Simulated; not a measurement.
Species: ethyl(propyl)silane, C5H14Si, charge 0, multiplicity 1. 
Structure (B3LYP-D3(BJ)/def2-TZVP minimum search):
```xyz
20

C      3.0368    -0.2515     0.6030
C      1.6762     0.3668     0.2902
C      0.8313    -0.4876    -0.6627
Si    -0.8416     0.2603    -1.0943
C     -1.8656     0.5978     0.4500
C     -2.0955    -0.6428     1.3223
H      2.9209    -1.2336     1.0679
H      3.6157     0.3757     1.2842
H      3.6228    -0.3859    -0.3093
H      1.8211     1.3618    -0.1424
H      1.1294     0.5231     1.2252
H      0.6695    -1.4793    -0.2261
H      1.3824    -0.6599    -1.5936
H     -0.6379     1.5328    -1.8375
H     -1.5837    -0.6756    -1.9812
H     -2.8249     1.0220     0.1383
H     -1.3689     1.3800     1.0323
H     -2.7107    -0.4133     2.1949
H     -1.1522    -1.0543     1.6877
H     -2.6002    -1.4340     0.7633
```
Charge 0, spin multiplicity 1.

Total electronic energies in hartree. Valence correlation only, unless marked. Spin-orbit coupling is left out. Non-relativistic unless marked X2C. Basis-set limits of correlation are two-point, X^-3; Hartree-Fock from the larger set. [CCSD(T)-MP2]/basis is that difference in the basis named.

| level | program | energy (Eh) |
|---|---|---|
| HF/cc-pVTZ | unnamed code | -486.51752 |
| RI-HF/cc-pV(Q+d)Z | unnamed code | -486.53685 |
| SVWN5/def2-TZVPD | unnamed code | -485.47465 |
| revPBE-D3(BJ)/def2-TZVPD | unnamed code + dftd3 | -488.45602 |
| PBE0/def2-SVP | unnamed code | -487.85828 |
| HSE06-D3(BJ)/def2-TZVPD | unnamed code + dftd3 | -488.16215 |
| B2GP-PLYP/def2-TZVPD | unnamed code | -488.13247 |
| MP2/cc-pV(T+d)Z | unnamed code | -487.54000 |
| CCSD(T)/STO-3G | unnamed code | -481.23923 |
| CCSD(T)/cc-pV(D+d)Z | unnamed code | -487.40406 |
| CCSD(T)/cc-pwCVTZ | unnamed code | -487.67225 |
| X2C-CCSD(T)/cc-pVTZ-DK | unnamed code | -488.33193 |
| RI-MP2/CBS(cc-pV(T+d)Z,cc-pV(Q+d)Z)+[CCSD(T)-MP2]/cc-pV(D+d)Z | unnamed code | -487.7849 |
| RI-MP2/CBS(aug-cc-pV(T+d)Z,aug-cc-pV(Q+d)Z)+[CCSD(T)-MP2]/aug-cc-pV(T+d)Z | unnamed code | -487.7863 |
| RI-MP2/CBS(cc-pV(T+d)Z,cc-pV(Q+d)Z)+[CCSD(T)-MP2]/cc-pV(T+d)Z | unnamed code | -487.7854 |

Totals of different functionals don't rank their quality; only differences between species are comparable.
